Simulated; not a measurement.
All-electron atom: C V in [He].

All-electron calculation, non-relativistic Kohn-Sham, TASK exchange with Perdew-Wang LDA correlation, spin-unpolarised, spherical densities, point nucleus; meta-GGA in the generalised Kohn-Sham scheme. Program: a radial shooting solver on a logarithmic mesh with Libxc functionals.

Energy parts (Ry):
| part | energy |
|---|---|
| total | -65.07730 |
| kinetic | 64.83668 |
| electron-nucleus | -136.61128 |
| Hartree | 14.10575 |
| exchange-correlation | -7.40844 |

Orbitals (lengths in bohr, moments of r in powers of bohr; <r^-3> diverges for s and p1/2; r(max) is where P^2 peaks):
| orbital | occ. | eigenvalue (Ry) | r(max) | <r^-3> |
|---|---|---|---|---|
| 1s | 2 | -26.69793 | 0.1735 | - |

The highest occupied level is 1s at -363.24 eV. Virial ratio -V/T = 2.00371. For comparison, the ionisation energy in NIST's Atomic Spectra Database is 392.09 eV (theoretical). In exact Kohn-Sham theory the highest level is minus the ionisation energy, but local and semilocal functionals leave it too shallow, through self-interaction and a potential that decays too fast; potentials with the right tail come closer. The density falls to 0.001 e/bohr^3 at r = 1.05 bohr.

Time and hardware: the calculation behind this took 0.03 s on one thread (processor not recorded).
